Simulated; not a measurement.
The berkelium ion Bk21+, 76 electrons, occupied as [Xe] 4f14 5d8. Calculated with a radial shooting solver on a logarithmic mesh with Libxc functionals: non-relativistic Kohn-Sham, TPSS, spin-polarised, spherical densities, point nucleus; open shells are filled with parallel spins first (spin-orbit coupling, left out, can overturn this in heavy ions); meta-GGA in the generalised Kohn-Sham scheme; relativity is left out, which matters for an element this heavy.

Radial electron density D(r) = 4 pi r^2 rho(r):

```
   r/bohr * D(r) (the largest magnitude, 182, reaches the edge; | marks zero)
0.0006734 |*
0.0007715 |*
0.0008839 | *
 0.001005 | *
 0.001151 |  *
 0.001308 |  *
 0.001499 |   *
 0.001717 |    *
 0.001952 |      *
 0.002236 |       *
 0.002562 |         *
 0.002911 |           *
 0.003336 |              *
 0.003821 |                *
 0.004343 |                   *
 0.004976 |                       *
 0.005656 |                          *
 0.006479 |                             *
 0.007423 |                                *
 0.008437 |                                  *
 0.009666 |                                    *
  0.01107 |                                     *
  0.01259 |                                     *
  0.01442 |                                    *
  0.01652 |                                   *
  0.01878 |                                  *
  0.02151 |                                   *
  0.02445 |                                    *
  0.02801 |                                        *
  0.03209 |                                            *
  0.03648 |                                                 *
  0.04179 |                                                     *
  0.04788 |                                                      *
  0.05441 |                                                     *
  0.06234 |                                                  *
  0.07085 |                                               *
  0.08118 |                                              *
    0.093 |                                                *
   0.1057 |                                                   *
   0.1211 |                                                     *
   0.1387 |                                                  *
   0.1577 |                                            *
   0.1807 |                                     *
    0.207 |                                   *
   0.2352 |                                     *
   0.2695 |                                        *
   0.3063 |                                      *
   0.3509 |                                *
   0.4021 |                      *
    0.457 |               *
   0.5236 |            *
   0.5998 |           *
   0.6817 |          *
    0.781 |        *
   0.8948 |     *
    1.017 |  *
    1.165 |*
    1.324 *
    1.517 *
    1.738 *
    1.976 *
    2.263 *
```

D(r) has 4 maxima, at r = 0.0117, 0.0479, 0.119, 0.281 bohr, and minima at 0.0197, 0.0786, 0.207 bohr, inside which lie 1.89, 11.39, 31.05 electrons.

Timing: the calculation behind this took 0.33 s of wall time on one thread (processor not recorded).
